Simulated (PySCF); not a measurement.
Magnetic shielding above rings: a mixed set.

NICS = −σ at a ghost point: NICS(0) at the centroid of the ring atoms, NICS(1) 1 Å to either side along the normal of their mean plane, zz for the tensor component along that normal. Level: GIAO PBE0/pcSseg-1 (PySCF, non-relativistic, gas phase) on the PBE0-D3(BJ)/def2-SVP geometries, one conformer each. Spin–orbit coupling is left out although an atom past zinc is present. Atom numbers follow the mapped SMILES.

Problem. Order these rings by mean NICS(1)zz, lowest (most negative) first (ppm).
A. ring P6–C7–C8–C9–C10 in `[CH3:1][C:2]([CH3:3])([CH3:4])[NH:5][P:6]1[CH:7]=[CH:8][CH2:9][CH2:10]1`
B. ring C4–C5–C6–C8–S9 in `[O:1]=[C:2]([Cl:3])[c:4]1[cH:5][c:6]([Br:7])[cH:8][s:9]1`
C. ring C2–C3–C5–C7–C9–C11 in `[F:1][c:2]1[c:3]([F:4])[c:5]([F:6])[c:7]([F:8])[c:9]([F:10])[c:11]1[F:12]`
D. ring C6–C7–C9–C10 in `[O:1]=[C:2]([O-:3])[C:4]#[C:5][C@@H:6]1[C@@H:7]([F:8])[CH2:9][C@H:10]1[CH:11]([F:12])[F:13]` (charge -1)

Solution. C (-23.9), B (-22.9), A (-5.2), D (2.5).

```tsv
SMILES	ring	NICS(0)	NICS(1)	NICS(1)zz	HOMA	rms pucker (Å)	ring atoms with four or more neighbours
Fc1c(F)c(F)c(F)c(F)c1F	6-membered carbocycle; formal bonds all aromatic	-17.2	-12.0	-23.9	0.99	0.00	0
O=C(Cl)c1cc(Br)cs1	5-membered ring with S; formal bonds all aromatic	-12.3	-10.8	-22.9	0.88	0.00	0
CC(C)(C)NP1C=CCC1	5-membered ring with P; formal bonds 1 double, 4 single	-3.2	-3.9	-5.2	–	0.09	2
O=C([O-])C#C[C@@H]1[C@@H](F)C[C@H]1C(F)F	4-membered carbocycle; formal bonds all single	0.9	-0.9	2.5	–	0.12	4
```

NICS(0) gives the same order. The isotropic NICS(1) gives the same order. HOMA uses Krygowski's 1993 parameters; it is left out where a ring has a four-coordinate atom, a triple bond, no multiple bond or a kind of bond without parameters. NICS(1) and NICS(1)zz are means over the two faces.

Time and hardware: 4 timed runs behind this (PBE0/pcSseg-1 NMR shielding; inputs of 11 to 26 atoms) needed 23 to 72 s of wall time each, on 1 to 2 threads of various AMD EPYC, Arm Neoverse and Intel Xeon processors. The machines were shared, so the times are rough.
